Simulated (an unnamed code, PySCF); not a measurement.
Species: CaO (charge 0, singlet). 
Structure (B3LYP-D3(BJ)/def2-TZVP (unnamed code) minimum search):
```xyz
2

Ca     0.0000     0.0000    -0.5211
O      0.0000     0.0000     1.3028
```

Property: vertical ionisation energy (to the doublet state of charge +1; each state is the SCF solution reached for its spin; for the singlet T1 is 0.037), in eV. Frozen core in correlated methods unless marked; unrestricted references for open shells; no spin-orbit coupling. The frozen core is the preceding noble-gas configuration, with the filled d and f shells of earlier blocks. The outer core of K, Ca and their heavier congeners is not correlated, a term that matters for these elements. Non-relativistic. CBS(X,Y): correlation extrapolated as X^-3; Hartree-Fock from the larger set. The bracket is a focal-point correction in the basis named.

| level | program | vertical ionisation energy (eV) |
|---|---|---|
| HF/def2-QZVPPD | unnamed code | 4.30 |
| SVWN5/def2-TZVPD | unnamed code | 7.78 |
| PBE/def2-TZVPD | unnamed code | 7.36 |
| r2SCAN/def2-TZVPD | unnamed code | 6.90 |
| B3LYP/def2-TZVPD | unnamed code | 7.04 |
| wB97X-V/def2-TZVPD | unnamed code | 6.64 |
| B2PLYP/def2-TZVPD | unnamed code | 6.98 |
| MP2/def2-SVPD | unnamed code | 6.91 |
| MP2/def2-QZVPPD | unnamed code | 7.08 |
| RI-MP2/def2-TZVPPD | unnamed code | 6.96 |
| RI-MP2/CBS(def2-TZVPPD,def2-QZVPPD) | unnamed code | 7.13 |
| SCS-MP2/def2-QZVPPD | unnamed code | 6.85 |
| CCSD/def2-TZVPPD | unnamed code | 6.18 |
| CCSD/def2-QZVPPD | unnamed code | 6.28 |
| CCSD/CBS(def2-TZVPPD,def2-QZVPPD) | unnamed code | 6.31 |
| CCSD(T)/def2-TZVPPD | unnamed code | 6.45 |
| CCSD(T)/def2-QZVPPD | unnamed code | 6.56 |
| RI-MP2/CBS(def2-TZVPPD,def2-QZVPPD)+[CCSD(T)-MP2]/def2-SVPD | unnamed code | 6.64 |
| RI-MP2/CBS(def2-TZVPPD,def2-QZVPPD)+[CCSD(T)-MP2]/def2-QZVPPD | unnamed code | 6.61 |
| CCSD(T)/CBS(def2-TZVPPD,def2-QZVPPD) | unnamed code | 6.61 |

For comparison, minus the highest occupied orbital energy (PySCF): 3.93 eV at BP86/def2-TZVPD, 3.65 eV at M06-L/def2-TZVPD, 4.92 eV at PW6B95/def2-TZVPD.
